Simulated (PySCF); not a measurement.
## C2H8F2GeSi

The system: C2H8F2GeSi, a small molecule; neutral, singlet. The structure, one conformer, was relaxed in the gas phase by PBE0-D3(BJ)/def2-SVP. No frequency run checks that it is a minimum.

SMILES: [CH3][Ge]([F])([F])[CH2][SiH3]

Coordinates in Å:
```
Ge1    -0.652   -0.734   -0.023
C2     -2.412   -0.115   -0.490
C3      0.614    0.432    0.847
Si4     2.275    0.569   -0.045
F5      0.117   -1.321   -1.473
F6     -0.810   -2.168    0.948
H7     -2.343    0.794   -1.104
H8     -2.987    0.107    0.420
H9     -2.930   -0.897   -1.062
H10     0.169    1.434    0.960
H11     0.778    0.026    1.859
H12     2.084    1.145   -1.408
H13     2.924   -0.768   -0.148
H14     3.168    1.482    0.734
```

Shieldings: GIAO PBE0/pcSseg-1. Shifts are against computed references at the same level: C TMS (σ 184.4 ppm), H TMS (σ 31.27 ppm), Si TMS (σ 352.0 ppm). Core levels by delta-SCF with SCAN, pcX-2 on the ionised atom and pcseg-1 elsewhere, spin-free X2C (2p3/2 is the spin-free 2p value less a third of a first-order spin-orbit splitting); from the vacuum level, for chosen atoms.

Problem. Give the NMR and core-level values of the distinct atoms.

Solution. 
```csv
atoms,bonded to,σ (ppm),δ (ppm),core level (eV)
Ge1,2 C + 2 F,1204.2,-,-
C2,1 Ge + 3 H,183.3,1.1,1s 291.03
C3,1 Ge + 1 Si + 2 H,188.4,-4.0,1s 290.52
Si4,1 C + 3 H,421.9,-69.9,2p3/2 106.88
F5,1 Ge,334.9,-,1s 691.22
F6,1 Ge,329.9,-,1s 691.25
H7 H8 H9,1 C,30.59,0.67,-
H10,1 C,31.11,0.16,-
H11,1 C,30.76,0.51,-
H12 H13 H14,1 Si,27.17,4.10,-
```

Values are those of this one static structure, with the three H of a rotating XH3 group averaged; atoms that internal rotation interchanges would show their mean in an NMR spectrum.

Problem. Which of C2, C3 holds its core electrons tightest, and by how much against the loosest?

Solution. C2 (bonded to 1 Ge + 3 H), by 0.51 eV over C3 (bonded to 1 Ge + 1 Si + 2 H).

Problem. By CAM-B3LYP/def2-SVPD (TDDFT singlets, Tamm-Dancoff triplets, ionisation by delta-SCF), where does absorption start, and what does vertical ionisation take?

Solution. The lowest singlet lies at 7.94 eV (f 0.150), the lowest triplet at 7.48 eV; vertical ionisation takes 10.97 eV.

Shieldings and excitations lack spin-orbit coupling, which matters at and next to atoms heavier than Zn.

Run times: 3 timed runs behind this (inputs of 14 atoms) took 16 s to 3 min of wall time each, on one thread of Intel Xeon 6975P-C. For example: PBE0/pcSseg-1 NMR shielding, 16 s; TDDFT CAM-B3LYP/def2-SVPD, 3 min. The times give a sense of scale, and aren't a controlled comparison. The hosts were shared, so the times are rough.
